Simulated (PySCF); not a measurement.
Molecule: SMILES c1c(F)ccc(Cl)c1, C6H4ClF.

Cartesian coordinates in Å; atom numbers follow the order of the lines, from 1:
```xyz
12

F    -2.001    0.221   -0.094
C    -0.674    0.147   -0.036
C     0.070    1.321    0.013
C     1.459    1.243    0.071
C     2.082   -0.005    0.079
Cl    3.810   -0.101    0.150
C     1.327   -1.177    0.030
C    -0.062   -1.101   -0.027
H    -0.445    2.283    0.006
H     2.064    2.150    0.110
H     1.831   -2.145    0.038
H    -0.677   -2.001   -0.066
```

Geometry PBE0-D3(BJ)/def2-SVP throughout; GIAO in PySCF, gas phase, one conformer, non-relativistic; equivalent atoms averaged; functional PBE0.

(1) How do the absolute shieldings σ depend on the basis set? (ppm; last column core-seconds on shared hosts with different chips, so compare them loosely)

(2) Which nucleus moves most, in ppm?

(3) Taking the largest basis, IGLO-III (329 functions), as the yardstick, rank the others by their worst heavy-atom deviation.

Results:

(1) 
```csv
basis set,functions,F1,C2,C5,C4/C7,C3/C8,Cl6,H10/H11,H9/H12,core-s
STO-3G,48,314.7,107.4,120.2,123.2,130.5,933.3,25.57,25.73,3.7
pcSseg-0,84,285.9,15.2,47.7,52.4,64.7,753.2,25.58,25.86,6.9
6-31G,84,299.1,42.0,66.4,72.6,84.7,770.7,25.38,25.66,7.4
6-31G*,124,306.1,40.1,66.2,69.2,82.8,760.1,24.83,25.21,11
cc-pVDZ,136,303.8,36.3,60.6,66.8,80.3,759.5,24.13,24.47,14
def2-SVP,136,308.8,33.6,59.5,65.7,78.9,769.3,24.21,24.54,13
pcSseg-1,163,291.3,15.8,44.6,48.2,62.7,716.5,23.87,24.17,15
aug-cc-pVDZ,224,308.3,35.9,59.3,66.6,79.6,758.5,23.86,24.25,32
"6-311+G(2d,p)",248,296.2,19.9,48.2,52.3,66.6,716.0,24.00,24.37,28
def2-TZVP,278,295.5,17.6,46.1,50.7,65.6,696.1,23.98,24.37,41
cc-pVTZ,300,295.0,19.6,48.1,52.3,67.0,733.8,23.84,24.22,48
IGLO-III,329,294.7,11.7,40.1,44.9,59.7,708.8,23.90,24.26,54
```

(2) Cl6 (chlorine bonded to C): from 696.1 ppm with def2-TZVP to 933.3 ppm with STO-3G. The smallest spread is 1.69 ppm, at H9/H12. Proton shifts span only some 12 ppm, so a few tenths of a ppm matter as much there as several ppm in carbon.

(3) pcSseg-1 7.7 ppm (163 functions), 6-311+G(2d,p) 8.2 ppm (248 functions), def2-TZVP 12.8 ppm (278 functions), cc-pVTZ 25.0 ppm (300 functions), pcSseg-0 44.4 ppm (84 functions), aug-cc-pVDZ 49.7 ppm (224 functions), cc-pVDZ 50.7 ppm (136 functions), 6-31G* 51.3 ppm (124 functions), def2-SVP 60.5 ppm (136 functions), 6-31G 61.8 ppm (84 functions), STO-3G 224.5 ppm (48 functions).

A small basis that lands close on one nucleus may do so by chance; judge by the trend and by all nuclei.
